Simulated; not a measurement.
The numbers below are computed, except where a source is named.
Isoelectronic series with 5 electrons, all held in the configuration [He] 2s2 2p1, which need not be the ground one along the series. Level of theory: scalar-relativistic Kohn-Sham, SCAN, spin-polarised, spherical densities, finite nucleus; open shells are filled with parallel spins first (spin-orbit coupling, left out, can overturn this in heavy ions); meta-GGA in the generalised Kohn-Sham scheme; Fermi nuclear charge, rms radius of each element as measured or else 0.836 A^(1/3) + 0.57 fm (a radial shooting solver on a logarithmic mesh with Libxc functionals). Total energies (hartree) and orbital eigenvalues (hartree):

ion    E (hartree)      2p up    2s down
Se29+  -1535.39987  -117.7919  -121.8310
Ru39+  -2629.71801  -208.6622  -216.3430
In44+  -3296.43253  -264.1532  -274.7298
Pr54+   -4886.0724  -395.8956  -415.6695
Gd59+   -5817.8036  -472.4566  -499.2182
Tm64+   -6848.2128  -556.3799  -592.3254
W69+    -7984.0738  -647.8661  -695.7751
Au74+   -9233.7263  -747.1354  -810.5312
Po79+  -10607.0515  -854.4297  -937.7580
Ac84+  -12116.3461  -970.0136  -1078.909
Pu89+  -13776.0564  -1094.177  -1235.746
Es94+  -15607.0676  -1227.231  -1410.711

Run times: 12 timed runs behind this needed 0.1 to 0.21 s of wall time each (median 0.11 s), on one thread (processor not recorded).
